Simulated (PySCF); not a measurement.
Isomers of C4H5BCl2, mass 133.986 u with the commonest isotopes. Level of theory: PySCF, PBE0-D3(BJ)/def2-SVP geometry optimisation, gas phase. One conformer each, none proved a minimum here; rigid rotors.

Problem. Order these by rotational constant A, smallest first.
A. `C(C#CB(Cl)Cl)C`
B. `[CH2:1]=[CH:2]/[CH:3]=[CH:4]\[B:5]([Cl:6])[Cl:7]` with C1–C2–C3–C4 180°
C. `CC=C=CB(Cl)Cl`
D. `[CH3:1][C:2]1=[CH:3][C@H:4]1[B:5]([Cl:6])[Cl:7]` with C3–C4–B5–Cl6 -153°
E. `[CH2:1]=[CH:2]/[CH:3]=[CH:4]/[B:5]([Cl:6])[Cl:7]` with C1–C2–C3–C4 180°
F. `[Cl:1][B:2]([Cl:3])[C@:4]12[CH2:5][C@H:6]1[CH2:7]2` with Cl1–B2–C4–C5 164°

Solution. F (2331 MHz), D (2577 MHz), A (2820 MHz), E (3191 MHz), C (3289 MHz), B (3363 MHz).

Problem. Order these by rotational constant C, largest first.
A. `CC=C=CB(Cl)Cl`
B. `[CH3:1][C:2]1=[CH:3][C@H:4]1[B:5]([Cl:6])[Cl:7]` with C3–C4–B5–Cl6 -153°
C. `CCC#CB(Cl)Cl`
D. `[CH2:1]=[C:2]=[CH:3][CH2:4][B:5]([Cl:6])[Cl:7]` with C2–C3–C4–B5 -103°, C3–C4–B5–Cl6 -124°
E. `[CH2:1]=[CH:2]/[CH:3]=[CH:4]/[B:5]([Cl:6])[Cl:7]` with C1–C2–C3–C4 180°
F. `[Cl:1][B:2]([Cl:3])[C@:4]12[CH2:5][C@H:6]1[CH2:7]2` with Cl1–B2–C4–C5 164°

Solution. F (973.8 MHz), B (934.6 MHz), D (732.2 MHz), A (700.1 MHz), E (632.1 MHz), C (590.9 MHz).

Problem. Order these by out-of-plane moment Σ m c² = (Ia + Ib − Ic)/2, smallest first.
A. `CCC#CB(Cl)Cl`
B. `CC=C=CB(Cl)Cl`
C. `[CH2:1]=[C:2]=[CH:3][CH2:4][B:5]([Cl:6])[Cl:7]` with C2–C3–C4–B5 -103°, C3–C4–B5–Cl6 -124°
D. `[Cl:1][B:2]([Cl:3])[C@:4]12[CH2:5][C@H:6]1[CH2:7]2` with Cl1–B2–C4–C5 164°
E. `[CH3:1][C:2]1=[CH:3][C@H:4]1[B:5]([Cl:6])[Cl:7]` with C3–C4–B5–Cl6 -153°
F. `[CH2:1]=[CH:2]/[CH:3]=[CH:4]/[B:5]([Cl:6])[Cl:7]` with C1–C2–C3–C4 180°

Solution. F (0.01 u·Å²), A (3.40 u·Å²), C (11.83 u·Å²), D (14.90 u·Å²), B (16.48 u·Å²), E (53.35 u·Å²).

```csv
SMILES,point group,Ia (u·Å²),Ib (u·Å²),Ic (u·Å²),κ,μa (D),μb (D),μc (D)
CC=C=CB(Cl)Cl,C1,153.66,601.16,721.86,-0.89,2.53,0.59,0.06
CC1=C[C@H]1B(Cl)Cl,C1,196.15,451.30,540.74,-0.77,2.52,0.43,0.12
C=C/C=C/B(Cl)Cl,Cs,158.36,641.18,799.54,-0.88,2.81,0.38,0.00
C=C/C=C\B(Cl)Cl,Cs,150.26,560.19,710.44,-0.86,2.44,0.78,0.00
C=C=CCB(Cl)Cl,C1,155.61,558.29,690.24,-0.86,0.75,0.70,0.38
ClB(Cl)[C@]12C[C@H]1C2,Cs,216.83,331.94,518.98,-0.19,1.83,0.01,0.48
CCC#CB(Cl)Cl,near Cs,179.20,682.79,855.20,-0.87,3.07,0.38,0.04
```

Timing: 7 timed runs behind this (PBE0-D3(BJ)/def2-SVP geometry optimisation; inputs of 12 atoms) took 39 s to 2.4 min of wall time each (median 55 s), on one thread of various Arm Neoverse processors (where recorded). Some hosts were shared with other jobs, which can slow a run.
